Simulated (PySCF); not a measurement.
Compound: C6H8ClF.
Structure used (GFN2-xTB), in Å, numbered top down from 1:
```
atom  x, y, z in Å
C1     2.7926   -1.1898    0.4584
C2     1.9639   -0.3500    0.2612
C3     0.9341    0.6461    0.0435
C4    -0.4298    0.2043    0.5967
C5    -1.4960    1.2666    0.3658
F6    -0.3003    0.0308    1.9757
C7    -0.8494   -1.1669    0.0610
Cl8   -1.0799   -1.1270   -1.6965
H9     3.5334   -1.9132    0.6252
H10    1.2280    1.5751    0.5392
H11    0.8305    0.8349   -1.0275
H12   -2.4309    0.9560    0.8265
H13   -1.1850    2.2068    0.8145
H14   -1.6544    1.4110   -0.6985
H15   -1.7922   -1.4743    0.5144
H16   -0.0724   -1.9014    0.2784
```

A PySCF run (density fitting, gas phase, GFN2-xTB geometry) gave HOMO -7.79 eV, LUMO 0.92 eV, dipole 0.76 D and E = -792.921 Eh.

Question: Which of these levels was it?
A. B97-D/def2-SVPD
B. BLYP/6-31++G**
C. PBE0/cc-pVDZ

Answer: C. It is PBE0/cc-pVDZ. All candidates on this geometry:

```json
{"level and settings": "BLYP/6-31++G**, start guess sap", "kind": "GGA", "basis functions": "196", "SCF cycles": "18", "E (Eh)": "-793.2883", "HOMO (eV)": "-6.51", "LUMO (eV)": "-0.64", "dipole (D)": "0.82"}
{"level and settings": "B97-D/def2-SVPD", "kind": "GGA", "basis functions": "234", "SCF cycles": "16", "E (Eh)": "-792.8554", "HOMO (eV)": "-6.70", "LUMO (eV)": "-0.56", "dipole (D)": "0.82"}
{"level and settings": "PBE0/cc-pVDZ, fitting basis def2-qzvpp-jkfit", "kind": "global hybrid", "basis functions": "156", "SCF cycles": "10", "E (Eh)": "-792.9207", "HOMO (eV)": "-7.79", "LUMO (eV)": "0.92", "dipole (D)": "0.76"}
```

The nearest other candidate, by the summed differences of HOMO and LUMO, is B97-D/def2-SVPD: its HOMO differs by +1.09 eV and its LUMO by -1.48 eV. B97-D ran without the empirical dispersion term, which would shift the total energy alone. Cycle counts include a coarse-grid stage where the run had one. All basis functions are spherical, in the Pople sets too.

Wall times with 16 atoms in the input: PBE0/cc-pVDZ NMR shielding, 92 s; TDDFT B97-D/def2-SVPD, 2.9 min; BLYP/6-31++G** indirect spin-spin coupling, 2.9 min. They ran on one thread (processor not recorded). The times give a sense of scale, and aren't a controlled comparison.
